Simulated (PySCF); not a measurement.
# Partners of MgClCH3

Gas-phase complexes of MgClCH3, each in one structure from a short search with a few starts, optimised by PBE0-D3(BJ)/def2-SVPD; other ways of binding may lie lower. Energies in kcal/mol, wB97M-D3(BJ)/def2-TZVPD, counterpoise-corrected (PySCF): interaction is complex less parts frozen as they stand in it, binding adds what it costs to deform them. Contacts are written partner···MgClCH3; electrostatic, Pauli and orbital are terms of the uncorrected same energy, whose rest is dispersion or correlation.

Frequency runs check only 5 of the 6 structures; an imaginary mode is left, so that the point isn't a minimum, in the complex with hydrogen chloride (19i cm⁻¹).

Task: Order these partners of MgClCH3 by binding energy, strongest first: hydrogen chloride, dinitrogen, LiF, alane, water, NaCl.

Result: LiF (-55.0), NaCl (-44.9), alane (-31.5), water (-19.3), hydrogen chloride (-7.3), dinitrogen (-3.5).
| partner | contact | distance (Å) | binding | interaction | electrostatic | Pauli | orbital |
| --- | --- | --- | --- | --- | --- | --- | --- |
| LiF | F···Mg | 1.89 | -55.0 | -68.8 | -100.4 | 63.9 | -31.2 |
| NaCl | Cl···Mg | 2.38 | -44.9 | -58.1 | -78.8 | 50.7 | -28.7 |
| alane | H···Mg | 1.88 | -31.5 | -51.9 | -81.9 | 88.9 | -57.3 |
| water | O···Mg | 2.08 | -19.3 | -23.1 | -38.7 | 31.0 | -14.1 |
| hydrogen chloride | Cl···Mg | 2.63 | -7.3 | -12.4 | -29.8 | 43.0 | -24.0 |
| dinitrogen | N···Mg | 2.48 | -3.5 | -4.2 | -8.5 | 10.9 | -5.4 |

Cost: 11 timed runs behind this (inputs of 8 to 10 atoms) took 31 s to 7.9 min of wall time each (median 80 s), on one thread of various AMD EPYC and Arm Neoverse processors. The hosts were shared with other jobs, which can slow a run.
